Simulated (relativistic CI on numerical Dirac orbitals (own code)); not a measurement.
## Radial parameters of Es39+

Method of calculation: Dirac-Coulomb-Breit CI, orbitals from a KLI potential per configuration, QED by a radiative potential, unscaled Slater integrals (own radial code, finite nucleus).

Slater integrals F^k, G^k are unscaled and averaged over j, outside the closed core [Kr]; ζ comes from projecting the Hamiltonian with its Breit term on Σ l·s of the shell.

- 4d10.4f13.5s: ζ(4f) = 41752, G^3(4f,5s) = 51111 cm⁻¹; <r>(4f) = 0.2944, <r^2>(4f) = 0.09944, <r>(5s) = 0.5235, <r^2>(5s) = 0.3058 (bohr units).
- 4d10.4f12.5s2: F^2(4f,4f) = 358520, F^4(4f,4f) = 233710, F^6(4f,4f) = 170910, ζ(4f) = 42390 cm⁻¹; <r>(4f) = 0.2926, <r^2>(4f) = 0.09818 (bohr units).
- 4d10.4f13.5p: ζ(4f) = 41837, F^2(4f,5p) = 144510, G^2(4f,5p) = 43180, G^4(4f,5p) = 41129, ζ(5p) = 666990 cm⁻¹; <r>(4f) = 0.2943, <r^2>(4f) = 0.09934, <r>(5p) = 0.5635, <r^2>(5p) = 0.3561 (bohr units).

Averages of the first 10 configurations, taken without configuration mixing, which lowers the lowest level and can move excited configurations by several eV; other configurations of the list can lie among them:

```
  Configuration  Parity  States  Average energy above the lowest level (eV)
      4d10.4f14    even       1                                         0.2
   4d10.4f13.5s     odd      28                                       255.3
  4d10.4f12.5s2    even      91                                       524.7
   4d10.4f13.5p    even      84                                       422.2
4d10.4f12.5s.5p     odd    1092                                       687.7
   4d10.4f13.5d     odd     140                                       606.8
  4d10.4f12.5p2    even    1365                                       858.9
4d10.4f12.5s.5d    even    1820                                       875.8
    4d9.4f14.5s    even      20                                       690.1
   4d9.4f13.5s2     odd     140                                       956.4
```

Run time: the run behind this took 4.2 s of wall time on one thread (processor not recorded).
